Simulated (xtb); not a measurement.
xtb input:

```bash
xtb mol.xyz --gfn 2 --ohess tight --chrg 2 --uhf 0
```
mol.xyz:
```
2

O     -0.00010158     0.01350369    -0.52746117
O      0.00491230     0.03390237     0.55751068
```

**Question.** What final total energy does it print?

**Answer.** -6.31322 Eh (GFN2-xTB).
